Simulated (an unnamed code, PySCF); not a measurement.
Energy difference R1 + R2 → P1, each structure at its B3LYP-D3(BJ)/def2-TZVP stationary point, reached from a drawn start (curvature not checked).
R1, F4H2OSi (SMILES F[Si](F)(F)F.O) (charge 0, multiplicity 1):
```xyz
8

Si     0.77388     0.62622     0.50712
F      1.69391     1.59323     1.34563
F      1.70681    -0.14238    -0.48720
F     -0.26813     1.54083    -0.23331
F      0.08275    -0.33361     1.54234
O     -0.94776    -1.07622    -0.95180
H     -1.41190    -1.66064    -0.34259
H     -1.62964    -0.54732    -1.38010
```
P1, F4H4O2Si (SMILES F[Si](F)(F)F.O.O) (charge 0, multiplicity 1):
```xyz
11

Si     0.0573     0.0276     0.8336
F      0.9457     0.9987     1.7049
F      0.9987    -0.8722    -0.0396
F     -0.9989     0.8739     0.0420
F     -0.6991    -0.8826     1.8780
O     -1.7070    -1.7828    -0.6633
H     -2.1577    -2.2515     0.0475
H     -2.3516    -1.1561    -1.0098
O      1.5922     1.7313    -1.0013
H      2.1421     2.2339    -0.3905
H      2.1785     1.0798    -1.4015
```
R2, H2O (SMILES O) (charge 0, multiplicity 1):
```xyz
3

O      0.00000     0.00000     0.38961
H      0.00000     0.76499    -0.19486
H      0.00000    -0.76499    -0.19486
```

P less R. No zero-point or thermal terms. One arrangement of each flexible species, with no search for the lowest. No counterpoise correction.

Programs: unnamed code (Gaussian orbitals); PySCF for the D3/D4 terms. No computed number here is a measurement.

Task: What is the computed reaction energy (B3LYP-D3(BJ)/def2-TZVPPD)?

Result: -137 meV

Task: Give the reaction energy at the level wB97M-V/def2-TZVPPD.

Result: -151 meV

Task: Predict the reaction energy from revPBE-D4/def2-TZVPPD.

Result: -128 meV

The unnamed code is a program for electronic structure.
